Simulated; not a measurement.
`N#[C][Ge]([F])([Cl])[Cl]` + `ClC1O[SiH2]1` → `N#[C][Ge]([Cl])([Cl])[Cl]` + `FC1O[SiH2]1`  (redistribution)

Calculated with an electronic-structure code (gas phase, PBE0-D4/def2-TZVP geometries, no zero-point term in ΔE). CBS: MP2 limit from def2 TZ/QZ plus the TZ coupled-cluster correction, frozen cores. Functionals use def2-TZVPP. HSE06 is defined as in plane-wave codes. For Ge outer-core shells are correlated without core-valence functions, which leaves a few kJ/mol of doubt a bond. Scalar relativity is left out up to krypton.

```json
{"level": "BLYP-D4", "ΔE (kcal/mol)": "-0.6", "difference from CCSD(T)/CBS": "-1.1"}
{"level": "revPBE", "ΔE (kcal/mol)": "-0.9", "difference from CCSD(T)/CBS": "-1.4"}
{"level": "BLYP", "ΔE (kcal/mol)": "-0.3", "difference from CCSD(T)/CBS": "-0.8"}
{"level": "HSE06", "ΔE (kcal/mol)": "-1.6", "difference from CCSD(T)/CBS": "-2.1"}
{"level": "CAM-B3LYP", "ΔE (kcal/mol)": "-0.7", "difference from CCSD(T)/CBS": "-1.2"}
{"level": "LC-ωPBE", "ΔE (kcal/mol)": "-0.7", "difference from CCSD(T)/CBS": "-1.2"}
{"level": "RPA@PBE/def2-TZVPP", "ΔE (kcal/mol)": "0.0", "difference from CCSD(T)/CBS": "-0.5"}
{"level": "SCS-MP2/def2-QZVPP", "ΔE (kcal/mol)": "1.5", "difference from CCSD(T)/CBS": "1.0"}
{"level": "HF/CBS(def2)", "ΔE (kcal/mol)": "-0.8", "difference from CCSD(T)/CBS": "-1.3"}
{"level": "MP2/CBS(def2)", "ΔE (kcal/mol)": "1.4", "difference from CCSD(T)/CBS": "0.9"}
{"level": "CCSD(T)/CBS", "ΔE (kcal/mol)": "0.5", "difference from CCSD(T)/CBS": "0"}
```

Largest T1 diagnostic among the species: 0.015.

Leaving LDA and LC-ωPBE aside and taking each functional with its dispersion term where it has one, the values, not all of them listed here, spread over 1.9 kcal/mol, from HSE06-D4 to B2PLYP. LDA lies −1.0 kcal/mol from PBE without D4. At CCSD(T), def2-SVP lies −2.6 kcal/mol from the extrapolated value and def2-TZVPP −0.4 kcal/mol.

CCSD(T)/CBS has its own doubt, a few kJ/mol and more with outer-core shells, so smaller differences from it don't rank the levels.

Wall-clock times of runs on species here (6 to 7 atoms): BLYP-D4/def2-TZVPP single point (4 runs), 1.7 to 2 s each; PBE0-D4/def2-TZVPP single point (4 runs), 2.2 to 3.9 s each; CCSD(T)/def2-SVP single point (4 runs), 1.8 to 14 s each; MP2/def2-QZVPP single point (4 runs), 12 to 21 s each; PBE0-D4/def2-TZVP relaxation (4 runs), 19 to 29 s each; CCSD(T)/def2-TZVPP single point (4 runs), 37 s to 3.7 min each. They ran on 2 to 4 threads of various AMD EPYC and Arm Neoverse processors (where recorded). Some hosts were shared, and the program was a development build.
